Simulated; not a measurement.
Valence configurations of At. Method: scalar-relativistic Kohn-Sham, PBEsol, spin-polarised, spherical densities, point nucleus; open shells are filled with parallel spins first (spin-orbit coupling, left out, can overturn this in heavy ions); computed with a radial shooting solver on a logarithmic mesh with Libxc functionals. Energies are relative to [Hg] 6p5; eigenvalues in eV for spin up.

valence                     E (eV)  moment (Bohr magnetons)    e(4f)    e(5d)   e(6p)    e(6s)
[Hg] 6p5                     0.000                        1  -194.52  -39.635  -6.953  -19.666
[Xe] 4f14 5d10 6s1.5 6p5.5   6.409                        1  -195.40  -40.469  -7.262  -20.210
[Xe] 4f14 5d10 6s1 6p6      12.860                        1  -196.27  -41.294  -7.569  -20.746
[Xe] 4f14 5d9 6s2 6p6       34.645                        1  -201.18  -44.594  -7.720  -21.467
[Xe] 4f13.5 5d10 6s2 6p5.5  96.460                        1  -205.56  -42.980  -7.345  -20.632
[Xe] 4f13 5d10 6s2 6p6      197.79                        1  -216.76  -46.366  -7.728  -21.583

NIST lists [Hg] 6p5 as the ground configuration; this level of theory agrees among the configurations tried. The energies are those of spherical high-spin densities, not of single terms.

Cost: 6 timed runs behind this needed 0.51 to 0.54 s of wall time each (median 0.52 s), on one thread (processor not recorded).
